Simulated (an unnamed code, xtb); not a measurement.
One start relaxed at several levels (xtb for GFN2-xTB, else the unnamed code in def2-TZVP; the unnamed code runs restricted): S3Si2, start arrangement: planar ring, atoms in the order Si-S-Si-S-S.

```xyz
5

Si    -0.0989     1.3781    -1.2649
S     -1.7222     0.7328     0.0757
Si    -0.9655    -0.9252     1.3117
S      1.1255    -1.3046     0.7350
S      1.6611     0.1190    -0.8575
```
Charge 0, spin multiplicity 1.

Bonds are judged by distance (1.2 times the sum of covalent radii, 1.32 for bridging hydrogen, 1.5 where pieces are held stiffly; atoms across a flat four-ring of two O, N, S or halogen bridges, and doubly bridged s-block atoms, are not joined).

```json
[
 {"level": "GFN2-xTB", "first stationary point": "minimum", "lowering from it (kcal/mol)": "0.0", "final structure": "network as at the start; planar, 5 bonds (3 S with 2 neighbours, 2 Si with 2 neighbours)", "point group": "C2v", "S–S bonds (Å)": "2.090", "S–Si bonds (Å)": "2.169 to 2.173", "lowest mode (cm⁻¹)": "90", "rough cost (core-s, shared machine)": "-"},
 {"level": "PBE-D3(BJ)", "first stationary point": "minimum", "lowering from it (kcal/mol)": "0.0", "final structure": "network as at the start; planar, 5 bonds (3 S with 2 neighbours, 2 Si with 2 neighbours)", "point group": "C2v", "S–S bonds (Å)": "2.106", "S–Si bonds (Å)": "2.124 to 2.165", "lowest mode (cm⁻¹)": "156", "rough cost (core-s, shared machine)": "60"}
]
```

The multiplicity was held at 1; other spin states were not compared, and one may lie lower.
GFN2-xTB: Another start of this set ends 17.3 kcal/mol lower at this level (planar, 5 bonds (1 S with 1 neighbour, 2 S with 2 neighbours, 1 Si with 2 neighbours, 1 Si with 3 neighbours); C2v).
